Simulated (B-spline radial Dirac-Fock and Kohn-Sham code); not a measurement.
# Bk⁷⁺: photoemission with 150 eV photons

System: the Bk⁷⁺ ion in the configuration [Rn] 5f4.

Calculated with a radial finite-basis atomic code, using independent-particle photoionisation in a Dirac-Hartree-Slater potential with a Latter tail, all multipoles, thresholds from Dirac-Fock ΔSCF. The asymmetry parameter β is from the dipole term alone. Kinetic energies are from the vacuum level. Open shells are spread statistically over j, without multiplet splitting.

| subshell | electrons | binding (eV) | kinetic (eV) | σ (kb) | β |
| --- | --- | --- | --- | --- | --- |
| 5f5/2 | 1.71 | 110.1 | 39.90 | 517 | 0.66 |
| 5f7/2 | 2.29 | 108.2 | 41.79 | 587 | 0.76 |
| 6p1/2 | 2 | 130.2 | 19.76 | 183 | 1.43 |
| 6p3/2 | 4 | 112.5 | 37.47 | 226 | -0.36 |

Branching ratios of the spin-orbit partners (statistical value in brackets): 5f 1.14 (1.33), 6p 1.23 (2.00).

At such low photon energies correlation between channels can change these cross sections by tens of per cent.
